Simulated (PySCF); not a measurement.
Dipole moment (D) of eight silicon and germanium compounds: PBE beside B3LYP, computed with PySCF for isolated molecules in the bases named; differences from unrounded values. The eight are the first of their class met in an unordered collection, after screening for sound electronic states; none was chosen by its value, except that the dipole had to exceed 0.05 D. Each molecule has one DFT geometry for both levels.

```tsv
molecule	basis	B3LYP	PBE	difference
CH10FNSi3, SMILES [SiH3][Si@H](F)[C@@H]([SiH3])N	def2-TZVP	2.50	2.51	0.02
CH₇NOSi₃, SMILES O[Si@H]1N=C([SiH3])[SiH2]1	def2-TZVP	1.35	1.24	-0.11
C₂H₆N₂OSi, SMILES C[Si@H](N=C=O)N	def2-TZVP	2.72	2.68	-0.04
Si(F)(OH)2(SiH3) (FH5O2Si2), SMILES F[Si](O)(O)[SiH3]	def2-TZVP	1.34	1.35	0.01
C3H6FNSi, SMILES F/C=C1/CN[SiH2]1	def2-TZVP	2.18	2.11	-0.07
Ge(F)(Cl)2(NH2) (Cl₂FGeH₂N), SMILES [NH2][Ge]([F])([Cl])[Cl]	def2-TZVP	2.96	2.89	-0.07
fluoro(silylmethyl)silane (CH₇FSi₂), SMILES F[SiH2]C[SiH3]	def2-TZVP	2.02	1.95	-0.07
C₂H₇ClSi₃, SMILES Cl[Si@@H]1[SiH2][SiH2]C1=C	def2-TZVP	1.63	1.57	-0.06
```

PBE lies below B3LYP in 6 and above it in 2 of the eight; the mean signed difference is -0.05 and the largest -0.11 D.
